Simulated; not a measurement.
The numbers below are computed, except where a source is named.
All-electron atom: Fm2+ in [Rn] 5f12 (the NIST ground configuration). Code: a radial shooting solver on a logarithmic mesh with Libxc functionals. Model: scalar-relativistic Kohn-Sham, SCAN, spin-polarised, spherical densities, finite nucleus; open shells are filled with parallel spins first (spin-orbit coupling, left out, can overturn this in heavy ions); meta-GGA in the generalised Kohn-Sham scheme; Fermi nuclear charge, rms radius 5.89 fm (estimated from 0.836 A^(1/3) + 0.57 fm).

Unscreened Slater integrals over Kohn-Sham orbitals (hartree). They are taken over the spin-up orbitals.

integral,value
"F0(5f,5f)",0.83207
"F2(5f,5f)",0.40764
"F4(5f,5f)",0.26479
"F6(5f,5f)",0.19400
"F0(5f,6p)",0.64145
"F2(5f,6p)",0.27546
"G2(5f,6p)",0.17820
"G4(5f,6p)",0.13079
"F0(5f,6s)",0.75503
"G3(5f,6s)",0.23087
"F0(6p,6p)",0.56285
"F2(6p,6p)",0.30805
"F0(6p,6s)",0.62148
"G1(6p,6s)",0.37754
"F0(6s,6s)",0.71338

Derived for the open shells (J is the average intra-shell exchange parameter used in DFT+U). 5f: F4/F2 = 0.650, F6/F2 = 0.476, J = (286 F2 + 195 F4 + 250 F6)/6435 = 0.03368 hartree.

Timing: the run behind this took 0.31 s on one thread (processor not recorded).
